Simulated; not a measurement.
Values are calculated unless marked as measured or tabulated.
Valence configurations of Th I (all share [Rn]). Code: a radial shooting solver on a logarithmic mesh with Libxc functionals. Model: scalar-relativistic Kohn-Sham, r2SCAN, spin-polarised, spherical densities, finite nucleus; open shells are filled with parallel spins first (spin-orbit coupling, left out, can overturn this in heavy ions); meta-GGA in the generalised Kohn-Sham scheme; Fermi nuclear charge, rms radius 5.7848 fm. Energies are relative to 6d2 7s2; eigenvalues in eV for spin up.

| valence | E (eV) | moment (Bohr magnetons) | e(5f) | e(6d) | e(7p) | e(7s) |
|---|---|---|---|---|---|---|
| 6d2 7s2 | 0.000 | 2 | - | -3.568 | - | -4.870 |
| 6d2.5 7s1.5 | 0.068 | 3 | - | -3.378 | - | -4.888 |
| 6d2.5 7s0.5 7p1 | 2.586 | 4 | - | -4.342 | -2.058 | -5.665 |
| 6d1.5 7s1.5 7p1 | 2.450 | 3 | - | -4.861 | -2.292 | -6.082 |
| 5f2 6d2 | 5.304 | 4 | -0.179 | -2.718 | - | - |
| 6d3 7s1 | -0.284 | 4 | - | -3.091 | - | -4.754 |
| 6d1.5 7s2 7p0.5 | 1.225 | 2 | - | -4.338 | -1.813 | -5.493 |
| 6d2 7s1 7p1 | 1.919 | 4 | - | -4.628 | -2.182 | -5.978 |
| 5f1 6d2 7p1 | 4.195 | 4 | -1.623 | -3.242 | -1.857 | - |
| 6d2 7p2 | 5.627 | 4 | - | -5.411 | -2.746 | - |

NIST lists [Rn] 6d2 7s2 as the ground configuration; this level of theory puts 6d3 7s1 lower, by 0.284 eV. The energies are those of spherical high-spin densities, not of single terms.

Cost: 10 timed runs behind this took 0.24 to 3.1 s of wall time each (median 0.26 s), on one thread (processor not recorded).
